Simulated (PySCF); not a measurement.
## The 8-electron isoelectronic series, non-relativistic

All values are computed (PySCF 2.14, energy differences of UHF-based or UKS calculations, no spin-orbit coupling). Each ion has its own even-tempered basis scaled to its charge (17s10p5d5f4g for the first); frozen: nothing. Ionisation energies in eV.

```
   ion      configuration      UHF      LDA      PBE     PBE0   r2SCAN  MP2 (all electrons)  NIST (with spin-orbit, Breit and QED)
 No⁹⁴⁺  [He] 2s2 2p4 (3P)  31831.2  31818.2  31834.2  31833.9  31837.5              31832.8                        32700 ± 400 (t)
 Rf⁹⁶⁺  [He] 2s2 2p4 (3P)  33161.4  33148.1  33164.3  33164.1  33167.7              33163.0                        34100 ± 400 (t)
 Sg⁹⁸⁺  [He] 2s2 2p4 (3P)  34518.8  34505.1  34521.7  34521.5  34525.2              34520.4                        35600 ± 500 (t)
Hs¹⁰⁰⁺  [He] 2s2 2p4 (3P)  35903.4  35889.3  35906.3  35906.1  35909.9              35905.0                        37000 ± 500 (t)
Ds¹⁰²⁺  [He] 2s2 2p4 (3P)  37315.2  37300.8  37318.2  37317.9  37321.8              37316.8                        38500 ± 500 (t)
```

Question: Interpolate the row of Lr⁹⁵⁺.

Answer: configuration [He] 2s2 2p4 (3P); UHF 32492.9; LDA 32479.7; PBE 32495.8; PBE0 32495.6; r2SCAN 32499.2; MP2 (all electrons) 32494.5; NIST (with spin-orbit, Breit and QED) 33400 ± 400 (t).

Each ion has its own basis, which adds noise of up to about 0.1 % along the series.

NIST values marked (s) are semi-empirical, (t) theoretical. Open shells are high-spin determinants of the terms that Hund's rules give; for the heavier ions, far from LS coupling, these are not the ground levels.

All relativistic terms are absent from the calculated values; where these lie close to NIST, scalar and spin-orbit shifts of opposite sign can cancel.
